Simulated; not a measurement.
`N[Si@H](F)C[Si@@H](N)F`, charge 0, multiplicity 1.

Problem. Give a relaxed structure at PBE0-D4/def2-TZVP (the Gaussian-basis code of the program). (Best estimate.)

Solution. Computed: 
```xyz
15

N     0.319   -2.020    0.424
Si    0.650   -1.068   -0.941
F     2.063   -0.291   -0.851
C    -0.611    0.275   -1.153
Si   -0.940    1.283    0.373
N     0.402    1.168    1.420
F    -1.265    2.788   -0.089
H     0.214   -1.579    1.325
H     0.667   -2.961    0.499
H     0.762   -1.983   -2.101
H    -1.555   -0.169   -1.485
H    -0.276    0.949   -1.949
H    -2.134    0.847    1.133
H     1.340    1.200    1.048
H     0.365    1.561    2.347
```
This is one stationary point; other conformers may exist.

Wall time of a run on this molecule (15 atoms): PBE0-D4/def2-TZVP relaxation, 2.7 min. It ran on one NVIDIA H100 GPU, with 2 threads of AMD EPYC 7R13. The host and GPU were shared, so the time is rough. The program was a development build.
